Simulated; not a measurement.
All-electron atom: Bh in [Rn] 5f14 6d5 7s2. Method: non-relativistic Kohn-Sham, PBE, spin-polarised, spherical densities, point nucleus; open shells are filled with parallel spins first (spin-orbit coupling, left out, can overturn this in heavy ions); relativity is left out, which matters for an element this heavy; computed with a radial shooting solver on a logarithmic mesh with Libxc functionals.

Normalised radial functions P(r) = r R(r), r in bohr:

```
   r/bohr * 6p up, o 7s up, + 7s down (the largest magnitude, 0.993, reaches the edge; | marks zero, & curves that meet)
 0.002029                             *&
 0.002794                             *&
 0.003879                             *&
 0.005385                             |&
 0.007415                             |&
  0.01029                             |&*
  0.01418                             +o *
  0.01968                             &   *
  0.02732                            &|    *
  0.03762                           & |   *
  0.05222                            &|*
  0.07192                         *   |&
  0.09984                      *      | +o
   0.1386                          *  |&
   0.1909                           & |      *
   0.2649                          &  |        *
   0.3649                         *   | &
   0.5065               *             |   +o
   0.7031                           *&|
   0.9683                     o+      |                   *
    1.344                         &   |                          *
    1.851                             |    +o           *
     2.57                             |      *      +o
    3.567                             | *            +o
    4.912                             *         o+
    6.819                             *   o+
    9.391                             *o+
    13.04                             &
```

6p up: eigenvalue -39.547 eV, 4 radial nodes at r = 0.0556, 0.151, 0.334, 0.721 bohr, <r> = 1.44 bohr, 90 % of the charge inside 2.07 bohr. 7s up: eigenvalue -4.900 eV, 6 radial nodes at r = 0.0178, 0.0654, 0.158, 0.332, 0.678, 1.55 bohr, <r> = 3.63 bohr, 90 % of the charge inside 5.34 bohr. 7s down: eigenvalue -3.796 eV, 6 radial nodes at r = 0.0178, 0.0654, 0.158, 0.332, 0.678, 1.55 bohr, <r> = 3.95 bohr, 90 % of the charge inside 5.89 bohr.

Run time: the run behind this took 0.32 s of wall time on one thread (processor not recorded).
